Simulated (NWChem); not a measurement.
Species: C2H4CuF; SMILES of its parts C=C.[Cu][F]

```xyz
8

Cu    -0.0518     0.2905     0.0000
F      0.0818     2.0390     0.0000
C     -0.8830    -1.5480     0.0000
C      0.4877    -1.6547     0.0000
H     -1.4581    -1.6174     0.9299
H     -1.4581    -1.6174    -0.9299
H      1.0451    -1.8107    -0.9302
H      1.0451    -1.8107     0.9302
```
Atoms are numbered in this order, from 1.

Program: NWChem. Coordinates come from a PBE0/def2-SVP optimisation. GIAO values for the isolated, static molecule; σ is the absolute isotropic shielding, δ = σ(reference) − σ with the isolated reference molecule computed at the same levels (13C: tetramethylsilane, 19F: trichlorofluoromethane, 1H: tetramethylsilane).

**Question.** What does the run give for KT2/pcSseg-1? Quantities: σ Cu1 (ppm); δ F2 (ppm); δ C3 (ppm); δ H5 (ppm).

**Answer.** The σ Cu1 (ppm) is 656.0. The δ F2 (ppm) is -100.2, the δ C3 (ppm) is 87.8 and the δ H5 (ppm) comes out as 4.82.
